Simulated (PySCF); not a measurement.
# Assigning NMR signals

Geometry:
```
atom   x (Å)   y (Å)   z (Å)
  C1  -1.940   1.476  -0.006
 Si2  -1.107  -0.124   0.596
  C3  -1.736  -1.644  -0.348
  C4   0.742   0.048   0.272
  O5   1.414   1.060   0.872
  C6   2.700   0.993   0.507
  C7   2.916  -0.054  -0.337
  C8   1.646  -0.654  -0.479
  F9   1.375  -1.731  -1.227
 H10  -3.002   1.475   0.218
 H11  -1.830   1.604  -1.080
 H12  -1.503   2.347   0.474
 H13  -1.284  -0.284   2.049
 H14  -2.802  -1.785  -0.199
 H15  -1.561  -1.549  -1.416
 H16  -1.234  -2.548  -0.019
 H17   3.365   1.734   0.904
 H18   3.834  -0.359  -0.793
```

Theory: GIAO PBE0/pcSseg-1 shieldings, geometry from GFN2-xTB, in PySCF (one averaged value for each set of equivalent atoms, single conformer, no relativistic terms, gas phase).

References, each an isolated molecule treated in the same way: 13C, 1H against TMS.

**Question.** Assign these signals to the numbered atoms. 13C{1H} NMR (computed): δ 174.0 (C), 150.7 (CH), 143.8 (C), 108.6 (CH), -3.8 (CH3).

**Answer.** 
| δ (ppm) | atoms | environment | reason |
| --- | --- | --- | --- |
| 174.0 | C8 | aromatic carbon bearing fluorine | an ipso carbon deshielded by its heteroatom |
| 150.7 | C6 | aromatic CH next to the ring oxygen | – |
| 143.8 | C4 | substituted aromatic carbon next to the ring oxygen | – |
| 108.6 | C7 | aromatic CH | – |
| -3.8 | C1/C3 | methyl carbon bonded to Si | an electropositive neighbour leaves it electron-rich and shielded |

**Question.** Assign these signals to the numbered atoms. 1H NMR (500 MHz, computed): δ 7.53 (m, 1H), 6.49 (m, 1H), 4.96 (sept, 1H), 0.38 (d, 6H).

**Answer.** 
7.53 → H17, hydrogen on an aromatic CH next to the ring oxygen: aromatic region
6.49 → H18, hydrogen on an aromatic CH: ring-current deshielding
4.96 → H13, hydrogen on a silicon bonded to 3 C
0.38 → H10/H11/H12/H14/H15/H16, hydrogen on a methyl carbon bonded to Si: an electropositive neighbour shields it, as in TMS itself

Splittings by 19F in the carbon and heteronuclear signals aren't shown, as no couplings were computed. Shifts are as computed. Against solution values, carbons near 30 ppm lie about +3 ppm off and those near 130 ppm about +5 ppm. Of 1211 compounds with measured shifts, 218 miss one by over three times the rms of a fit or turn the order of signals round; such compounds aren't used in these exercises. Multiplicities follow the n + 1 count of equivalent neighbours, as no J values were calculated; m marks all less simple cases, F and P coupling included.

Timing: the PBE0/pcSseg-1 NMR shielding run behind this (18 atoms in its input) needed 99 s (wall time) on one thread of Intel Xeon at 2.5 GHz, with a peak memory of 0.98 GiB. The host was shared with other jobs.
